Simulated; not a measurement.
Exchange energies: the exact (Fock) value of the Kohn-Sham orbitals and density-functional approximations, as 100 (|E| - |E exact|)/|E exact|, negative where the magnitude is too small. Species: Pa5+ [Rn]; Ca+ [Ar] 4s1; Tc [Kr] 4d5 5s2; Li+ [He]. All-electron calculation, non-relativistic Kohn-Sham, PBE, spin-polarised, spherical densities, point nucleus. Program: a radial shooting solver on a logarithmic mesh with Libxc functionals. Every spin shell is full or empty, so the densities are truly spherical. Functionals are evaluated on that one density, not self-consistently.

functional,Pa5+,Ca+,Tc,Li+
exact (hartree),-421.517,-35.0803,-124.292,-1.63932
LDA,-3.65,-7.39,-5.15,-13.90
B88,+0.02,0.00,+0.06,-0.20
RPBE,-0.27,-0.05,-0.18,+0.35
OPTX,+1.99,+0.15,+1.08,-0.08
AM05,-3.47,-6.55,-4.77,-10.67
SOGGA,-1.76,-3.31,-2.38,-5.99
EV93,-0.59,+0.86,-0.16,+4.64
APBE,+0.18,+0.56,+0.38,+0.23
revTPSS,-0.94,-0.56,-0.86,+0.31
SCAN,-0.01,+0.28,+0.22,+0.37
MVS,+0.02,-0.20,+0.05,+0.41

Cost: 4 timed runs behind this needed 0.08 to 0.32 s of wall time each, on one thread (processor not recorded).
